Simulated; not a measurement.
Program: an electronic-structure code.

Input:

```yaml
crystal:
  periodic: [false, false, false]
  atoms:
    - { symbol: Zr, position_ang: [-0.219789, 0.387812, -0.031303] }
    - { symbol: "N", position_ang: [-0.080268, 0.156967, 1.941979] }
    - { symbol: H, position_ang: [-0.827241, -0.167536, 2.556253] }
    - { symbol: H, position_ang: [0.734786, 0.392102, 2.508416] }
    - { symbol: Cl, position_ang: [1.96972, 0.556291, -0.846561] }
    - { symbol: Cl, position_ang: [-1.415362, 2.365519, -0.458707] }
    - { symbol: Cl, position_ang: [-1.460705, -1.423855, -0.855611] }
    - { symbol: H, position_ang: [1.88373, -2.918656, 1.833437] }
    - { symbol: H, position_ang: [1.396728, -2.353944, 1.987298] }
basis:
  gaussian: { orbitals: def2-SVP }
hamiltonian:
  xc: pbe0
neb:
  order_check: false
  images: 7
  f_tol: 0.05
  max_iterations: 8
  optimiser: lbfgs
  climbing: immediate
  final_atoms:
    - { symbol: Zr, position_ang: [0.47269534, -0.11655115, -0.05038713] }
    - { symbol: "N", position_ang: [-0.15115006, -0.58862825, 2.20814749] }
    - { symbol: H, position_ang: [-1.14711772, -0.44592286, 2.38751451] }
    - { symbol: H, position_ang: [0.36184676, 0.00491555, 2.86169556] }
    - { symbol: Cl, position_ang: [1.72128374, 0.11533902, -2.02393254] }
    - { symbol: Cl, position_ang: [-0.17091047, 2.08542894, 0.52388792] }
    - { symbol: Cl, position_ang: [-1.1386906, -1.77560837, -0.54521044] }
    - { symbol: H, position_ang: [1.96897233, -0.72853114, 0.81932924] }
  initial_path: idpp
```

Command:

```bash
$ dft run input.yaml --threads 4 --pin off --max-ram 5120MiB --backend cpu --events-out ev --progress --plain --runs-dir out
```

Task: Does this input run?

Result: The input was rejected before any iteration.

```
Error: invalid value for `neb.final_atoms`: lists 8 atoms but crystal.atoms has 9 — the final endpoint must contain the same atoms in the same order
```

Cost: the PBE0/def2-SVP path search behind this (9 atoms in its input) lasted 0.02 s of wall time on 4 threads of Arm Neoverse V2. The host was shared with other jobs. The program was a development build.
